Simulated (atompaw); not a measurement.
Pseudopotential generation for ruthenium (Ru): PAW (atompaw), LDA (PW92), scalar-relativistic.

ruthenium (Ru), PAW, made with atompaw 4.2.0.5 (LDA (PW92), scalar-relativistic). Core [Kr], reference 4d7 5s1 5p0. Waves: 5s (bound): rc 3.00 bohr; 5s channel at 0.05 Ry: rc 3.00 bohr; 5p (bound, empty): rc 3.00 bohr; 5p channel at 1 Ry: rc 3.00 bohr; 4d (bound): rc 3.00 bohr; 4d channel at 0.1 Ry: rc 3.00 bohr. Local part: vpsmatchnc scheme with l = 3 at 1 Ry, radius 2.35 bohr. Core correction: smooth core density matched at 2.90 bohr. Augmentation charge: sinc compensation charge, radius 2.35 bohr; PAW radius 3.00 bohr; waves and projectors: custom polynom gramschmidtortho.

All-electron outer shells of the reference configuration (LDA (PW92), scalar-relativistic, ld1.x):

```tsv
shell	level (eV)	outermost node (bohr)	outermost maximum (bohr)
4s	-76.44	0.48	0.91
4p	-46.53	0.49	0.98
4d	-5.40	0.48	1.21
5s	-4.51	1.24	2.73
5p	-1.03	1.41	3.82
```

Task: Does this generation succeed?

Result: No. atompaw 4.2.0.5 stopped with "atompaw: The overlap operator has at least one negative eigenvalue!": the overlap operator built from these waves and projectors is not positive definite.

The atompaw run behind this lasted 2.5 s of wall time on one thread (processor not recorded).
